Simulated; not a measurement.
## Nudged elastic band run: CH3BClNO

Input file:

```yaml
crystal:
  periodic: [false, false, false]
  atoms:
    - { symbol: C, position_ang: [-0.501122, 0.272018, 1.55537] }
    - { symbol: "N", position_ang: [0.247237, 0.319234, 0.551229] }
    - { symbol: B, position_ang: [0.344438, 0.005463, -0.813372] }
    - { symbol: O, position_ang: [0.835747, -1.190564, -1.223662] }
    - { symbol: Cl, position_ang: [-0.089076, 1.270416, -2.015982] }
    - { symbol: H, position_ang: [-1.525159, -0.153721, 1.537196] }
    - { symbol: H, position_ang: [-0.167912, 0.664255, 2.534117] }
    - { symbol: H, position_ang: [0.947847, -1.244201, -2.180696] }
basis:
  gaussian: { orbitals: def2-SVP }
hamiltonian:
  xc: b3lyp
neb:
  order_check: false
  images: 5
  f_tol: 0.05
  max_iterations: 46
  final_atoms:
    - { symbol: C, position_ang: [-0.43288657, 0.18711707, 1.42294758] }
    - { symbol: "N", position_ang: [-0.5390536, -0.07269656, 0.19866489] }
    - { symbol: B, position_ang: [0.12912453, 0.10781913, -1.03328851] }
    - { symbol: O, position_ang: [0.89271993, -0.85101817, -1.61632911] }
    - { symbol: Cl, position_ang: [-0.12841143, 1.61631693, -1.94549028] }
    - { symbol: H, position_ang: [0.43084191, 0.724819, 1.86515279] }
    - { symbol: H, position_ang: [-1.21997689, -0.11360337, 2.13893422] }
    - { symbol: H, position_ang: [0.95964212, -1.65585402, -1.08639156] }
  initial_path:
    images:
      - { positions_ang: [[-0.501122, 0.272018, 1.55537], [0.247237, 0.319234, 0.551229], [0.344438, 0.005463, -0.813372], [0.835747, -1.190564, -1.223662], [-0.089076, 1.270416, -2.015982], [-1.525159, -0.153721, 1.537196], [-0.167912, 0.664255, 2.534117], [0.947847, -1.244201, -2.180696]] }
      - { positions_ang: [[-0.44724809, 0.26730657, 1.51482592], [-0.14959591, 0.23120605, 0.4645735], [0.16809855, 0.00906206, -0.88498153], [0.69022932, -1.19417037, -1.32065274], [-0.00655742, 1.37716044, -1.98928628], [-0.78413217, 0.00109197, 1.52693611], [-0.43499133, 0.51568617, 2.46692678], [1.05619705, -1.26444289, -1.83414176]] }
      - { positions_ang: [[-0.39337419, 0.26259515, 1.47428185], [-0.54642882, 0.14317809, 0.377918], [-0.00824089, 0.01266112, -0.95659106], [0.54471165, -1.19777674, -1.41764349], [0.07596115, 1.48390487, -1.96259056], [-0.04310534, 0.15590494, 1.51667621], [-0.70207066, 0.36711734, 2.39973656], [1.1645471, -1.28468477, -1.48758752]] }
      - { positions_ang: [[-0.33950028, 0.25788372, 1.43373777], [-0.94326173, 0.05515014, 0.29126251], [-0.18458034, 0.01626018, -1.0282006], [0.39919397, -1.20138311, -1.51463423], [0.15847973, 1.59064931, -1.93589484], [0.69792148, 0.31071791, 1.50641632], [-0.96914999, 0.21854851, 2.33254634], [1.27289715, -1.30492666, -1.14103328]] }
      - { positions_ang: [[-0.37062904, 0.23429484, 1.43014104], [-0.80852569, 0.01253457, 0.26039663], [-0.08001205, 0.04677983, -1.02989657], [0.56370263, -1.0845948, -1.54853252], [0.06284934, 1.59920518, -1.93909332], [0.60889496, 0.44875161, 1.62599514], [-1.05275896, 0.10783121, 2.26800897], [1.16847881, -1.42190244, -1.12281937]] }
      - { positions_ang: [[-0.40175781, 0.21070596, 1.42654431], [-0.67378965, -0.030081, 0.22953076], [0.02455624, 0.07729948, -1.03159254], [0.72821128, -0.96780649, -1.58243081], [-0.03278104, 1.60776105, -1.9422918], [0.51986843, 0.5867853, 1.74557396], [-1.13636792, -0.00288608, 2.20347159], [1.06406047, -1.53887823, -1.10460547]] }
      - { positions_ang: [[-0.43288657, 0.18711707, 1.42294758], [-0.5390536, -0.07269656, 0.19866489], [0.12912453, 0.10781913, -1.03328851], [0.89271993, -0.85101817, -1.61632911], [-0.12841143, 1.61631693, -1.94549028], [0.43084191, 0.724819, 1.86515279], [-1.21997689, -0.11360337, 2.13893422], [0.95964212, -1.65585402, -1.08639156]] }
```

Run as:

```bash
$ dft run input.yaml --threads 1 --pin off --max-ram 2048MiB --backend cpu --events-out ev --progress --plain --runs-dir out
```

Output, in part (warnings, iteration lines, the closing report on the highest movable image, with atoms numbered from 0):

```
NEB end point (image 0): max|allowed force component| = 1.331e-2 eV/Å (the criterion of neb.relax_end_points is 1.000e-2)
NEB end point (image 6): max|allowed force component| = 5.114e-3 eV/Å (the criterion of neb.relax_end_points is 1.000e-2)
NEB iter   1: max|band force component| = 3.748e2 eV/Å  barrier→ = 70.6821 eV  barrier← = 70.6312 eV  Δτ_max = 0.1946 Å  (201 SCF iters)
NEB iter   2: max|band force component| = 1.757e2 eV/Å  barrier→ = 43.4948 eV  barrier← = 43.4440 eV  Δτ_max = 0.2000 Å  (169 SCF iters)
NEB iter   3: max|band force component| = 7.279e1 eV/Å  barrier→ = 22.3641 eV  barrier← = 22.3132 eV  Δτ_max = 0.1948 Å  (175 SCF iters)
NEB iter   4: max|band force component| = 4.006e1 eV/Å  barrier→ = 12.9335 eV  barrier← = 12.8827 eV  Δτ_max = 0.2000 Å  (174 SCF iters)
NEB iter   5: max|band force component| = 2.590e1 eV/Å  barrier→ = 7.8935 eV  barrier← = 7.8427 eV  Δτ_max = 0.1950 Å  (179 SCF iters)
NEB iter   6: max|band force component| = 1.189e1 eV/Å  barrier→ = 5.9141 eV  barrier← = 5.8633 eV  Δτ_max = 0.1888 Å  (177 SCF iters)
NEB iter   7: max|band force component| = 9.805e0 eV/Å  barrier→ = 3.5380 eV  barrier← = 3.4872 eV  Δτ_max = 0.2000 Å  (166 SCF iters)
NEB iter   8: max|band force component| = 2.145e1 eV/Å  barrier→ = 4.4623 eV  barrier← = 4.4115 eV  Δτ_max = 0.1058 Å  (164 SCF iters)
NEB iter   9: max|band force component| = 4.194e0 eV/Å  barrier→ = 1.7119 eV  barrier← = 1.6611 eV  Δτ_max = 0.2000 Å  (166 SCF iters)
NEB iter  10: max|band force component| = 2.523e0 eV/Å  barrier→ = 0.6506 eV  barrier← = 0.5998 eV  Δτ_max = 0.2000 Å  (158 SCF iters)
NEB iter  11: max|band force component| = 3.408e0 eV/Å  barrier→ = 0.4897 eV  barrier← = 0.4389 eV  Δτ_max = 0.1019 Å  (164 SCF iters)
NEB iter  12: max|band force component| = 1.175e0 eV/Å  barrier→ = 0.3946 eV  barrier← = 0.3437 eV  Δτ_max = 0.2000 Å  (156 SCF iters)
NEB iter  13: max|band force component| = 2.184e0 eV/Å  barrier→ = 0.5365 eV  barrier← = 0.4857 eV  Δτ_max = 0.0978 Å  (155 SCF iters)
NEB iter  14: max|band force component| = 1.665e0 eV/Å  barrier→ = 0.3995 eV  barrier← = 0.3487 eV  Δτ_max = 0.1004 Å  (159 SCF iters)
NEB iter  15: max|band force component| = 4.612e-1 eV/Å  barrier→ = 0.3516 eV  barrier← = 0.3007 eV  CI = image 5  Δτ_max = 0.0979 Å  (160 SCF iters)
NEB iter  16: max|band force component| = 3.148e-1 eV/Å  barrier→ = 0.3432 eV  barrier← = 0.2924 eV  CI = image 5  Δτ_max = 0.0379 Å  (161 SCF iters)
NEB iter  17: max|band force component| = 2.396e-1 eV/Å  barrier→ = 0.3374 eV  barrier← = 0.2866 eV  CI = image 5  Δτ_max = 0.0649 Å  (154 SCF iters)
NEB iter  18: max|band force component| = 3.847e-1 eV/Å  barrier→ = 0.3391 eV  barrier← = 0.2883 eV  CI = image 5  Δτ_max = 0.0324 Å  (153 SCF iters)
NEB iter  19: max|band force component| = 1.360e-1 eV/Å  barrier→ = 0.3334 eV  barrier← = 0.2826 eV  CI = image 5  Δτ_max = 0.0176 Å  (164 SCF iters)
NEB iter  20: max|band force component| = 1.231e-1 eV/Å  barrier→ = 0.3321 eV  barrier← = 0.2812 eV  CI = image 5  Δτ_max = 0.0104 Å  (149 SCF iters)
NEB iter  21: max|band force component| = 6.653e-2 eV/Å  barrier→ = 0.3320 eV  barrier← = 0.2812 eV  CI = image 5  Δτ_max = 0.0116 Å  (124 SCF iters)
NEB iter  22: max|band force component| = 5.865e-2 eV/Å  barrier→ = 0.3319 eV  barrier← = 0.2811 eV  CI = image 5  Δτ_max = 0.0034 Å  (125 SCF iters)
NEB iter  23: max|band force component| = 6.027e-2 eV/Å  barrier→ = 0.3319 eV  barrier← = 0.2810 eV  CI = image 5  Δτ_max = 0.0042 Å  (113 SCF iters)
NEB iter  24: max|band force component| = 6.459e-2 eV/Å  barrier→ = 0.3317 eV  barrier← = 0.2809 eV  CI = image 5  Δτ_max = 0.0072 Å  (120 SCF iters)
NEB iter  25: max|band force component| = 5.407e-2 eV/Å  barrier→ = 0.3313 eV  barrier← = 0.2805 eV  CI = image 5  Δτ_max = 0.0201 Å  (118 SCF iters)
NEB iter  26: max|band force component| = 7.284e-2 eV/Å  barrier→ = 0.3310 eV  barrier← = 0.2802 eV  CI = image 5  Δτ_max = 0.0100 Å  (144 SCF iters)
NEB iter  27: max|band force component| = 1.191e-1 eV/Å  barrier→ = 0.3312 eV  barrier← = 0.2804 eV  CI = image 5  Δτ_max = 0.0050 Å  (143 SCF iters)
NEB iter  28: max|band force component| = 6.942e-2 eV/Å  barrier→ = 0.3309 eV  barrier← = 0.2800 eV  CI = image 5  Δτ_max = 0.0050 Å  (117 SCF iters)
NEB iter  29: max|band force component| = 5.573e-2 eV/Å  barrier→ = 0.3306 eV  barrier← = 0.2798 eV  CI = image 5  Δτ_max = 0.0035 Å  (121 SCF iters)
NEB iter  30: max|band force component| = 5.450e-2 eV/Å  barrier→ = 0.3304 eV  barrier← = 0.2796 eV  CI = image 5  Δτ_max = 0.0042 Å  (113 SCF iters)
NEB iter  31: max|band force component| = 5.447e-2 eV/Å  barrier→ = 0.3302 eV  barrier← = 0.2794 eV  CI = image 5  Δτ_max = 0.0059 Å  (104 SCF iters)
NEB iter  32: max|band force component| = 5.417e-2 eV/Å  barrier→ = 0.3299 eV  barrier← = 0.2791 eV  CI = image 5  Δτ_max = 0.0100 Å  (120 SCF iters)
NEB iter  33: max|band force component| = 5.319e-2 eV/Å  barrier→ = 0.3294 eV  barrier← = 0.2786 eV  CI = image 5  Δτ_max = 0.0152 Å  (126 SCF iters)
NEB iter  34: max|band force component| = 5.332e-2 eV/Å  barrier→ = 0.3291 eV  barrier← = 0.2782 eV  CI = image 5  Δτ_max = 0.0152 Å  (135 SCF iters)
NEB iter  35: max|band force component| = 5.444e-2 eV/Å  barrier→ = 0.3287 eV  barrier← = 0.2779 eV  CI = image 5  Δτ_max = 0.0076 Å  (132 SCF iters)
NEB iter  36: max|band force component| = 7.959e-2 eV/Å  barrier→ = 0.3287 eV  barrier← = 0.2779 eV  CI = image 5  Δτ_max = 0.0038 Å  (113 SCF iters)
NEB iter  37: max|band force component| = 5.170e-2 eV/Å  barrier→ = 0.3284 eV  barrier← = 0.2776 eV  CI = image 5  Δτ_max = 0.0076 Å  (120 SCF iters)
NEB iter  38: max|band force component| = 4.838e-2 eV/Å  barrier→ = 0.3279 eV  barrier← = 0.2771 eV  CI = image 5  Δτ_max = 0.0000 Å  (270 SCF iters)
Total energy: -17816.80059895 eV, -654.7553453503 hartree
Atom 0 at    -0.399889     0.251325     1.554388 Å, force    -0.020003    -0.015219    -0.002722 eV/Å
Atom 1 at    -0.236225     0.126657     0.325788 Å, force     0.048825     0.011031     0.007228 eV/Å
Atom 2 at     0.057497     0.016993    -1.017804 Å, force    -0.018935    -0.004409    -0.000247 eV/Å
Atom 3 at     0.406150    -1.171380    -1.607955 Å, force    -0.003777     0.004077    -0.009528 eV/Å
Atom 4 at    -0.117642     1.503959    -2.017138 Å, force    -0.003237     0.000405    -0.000854 eV/Å
Atom 5 at     0.428744     0.522834     2.238820 Å, force    -0.002310     0.004630    -0.000298 eV/Å
Atom 6 at    -1.386416     0.096594     2.033688 Å, force    -0.001725     0.003206    -0.000777 eV/Å
Atom 7 at     1.339781    -1.404082    -1.565586 Å, force     0.001161    -0.003721     0.007198 eV/Å
Dipole moment:     0.273472    -0.163774     0.624347 e Å
```

The forces met the threshold. The profile has 2 maxima (images 2, 5) with wells between them (image 4): this band takes more than one step, which may be the mechanism or a detour left from its start path. A vibrational analysis at the climbing image gives one clearly imaginary mode, 470i cm⁻¹: a first-order saddle point.

Final band (atoms are numbered from 1 in the order of the input):

| image | path coordinate (Å) | energy (eV) | angle C1–N2–B3 (°) |
| --- | --- | --- | --- |
| 0 | 0.00 | 0.00 | 144 |
| 1 | 1.04 | 0.12 | 126 |
| 2 | 2.09 | 0.26 | 120 |
| 3 | 3.13 | 0.13 | 125 |
| 4 | 4.17 | 0.00 | 141 |
| 5 | 5.22 | 0.33 | 175 |
| 6 | 6.32 | 0.05 | 142 |

Time of the run: 9.5 min on 1 thread of AMD EPYC 7R43 64-Core Processor (Zen 3) (shared host), peak memory 0.28 GiB.
